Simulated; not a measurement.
All-electron atom: the polonium ion Po45+ in [Kr] 4d3.

Calculated with a radial shooting solver on a logarithmic mesh with Libxc functionals: scalar-relativistic Kohn-Sham, LDA (Slater exchange, Perdew-Zunger correlation), spin-polarised, spherical densities, finite nucleus; open shells are filled with parallel spins first (spin-orbit coupling, left out, can overturn this in heavy ions); Fermi nuclear charge, rms radius 5.5628 fm.

Energy parts (hartree):
| part | energy |
|---|---|
| total | -20808.8552 |
| kinetic | 23847.4129 |
| electron-nucleus | -48747.7518 |
| Hartree | 4393.6301 |
| exchange-correlation | -302.1464 |

Orbitals (lengths in bohr, moments of r in powers of bohr):
orbital  occ.  eigenvalue (hartree)  <1/r>      <r^2>      <r>
1s up       1             -3503.114  105.1  0.0003361  0.01555
1s down     1             -3503.107  105.1  0.0003361  0.01555
2s up       1             -698.2853  24.72   0.005075  0.06540
2s down     1             -698.1405  24.72   0.005075  0.06540
2p up       3             -607.9480  21.54   0.004355  0.05966
2p down     3             -607.8234  21.54   0.004354  0.05965
3s up       1             -227.9212  9.262    0.03194   0.1672
3s down     1             -227.8207  9.264    0.03192   0.1671
3p up       3             -202.0698  8.352    0.03302   0.1688
3p down     3             -201.9624  8.354    0.03299   0.1688
3d up       5             -177.0769  7.822    0.02709   0.1525
3d down     5             -176.9428  7.822    0.02707   0.1525
4s up       1             -103.9285  4.426     0.1287   0.3383
4s down     1             -103.5817  4.425     0.1288   0.3384
4p up       3             -94.42949  4.068     0.1396   0.3512
4p down     3             -94.08845  4.065     0.1397   0.3514
4d up       3             -84.57416  3.804     0.1393   0.3490
4d down     0             -84.23192  3.802     0.1395   0.3492

The highest occupied level is 4d up at -2301.4 eV. Spin moment in Bohr magnetons: 3. The density falls to 0.001 e/bohr^3 at r = 0.94 bohr. For comparison, the ionisation energy in NIST's Atomic Spectra Database is 2345 eV (theoretical). In exact Kohn-Sham theory the highest level is minus the ionisation energy; the functional's error, spin-orbit coupling or QED terms that a run lacks, the filling of open shells and the uncertainty of a tabulated value can all part the two.

Time and hardware: the calculation behind this took 0.17 s on one thread (processor not recorded).
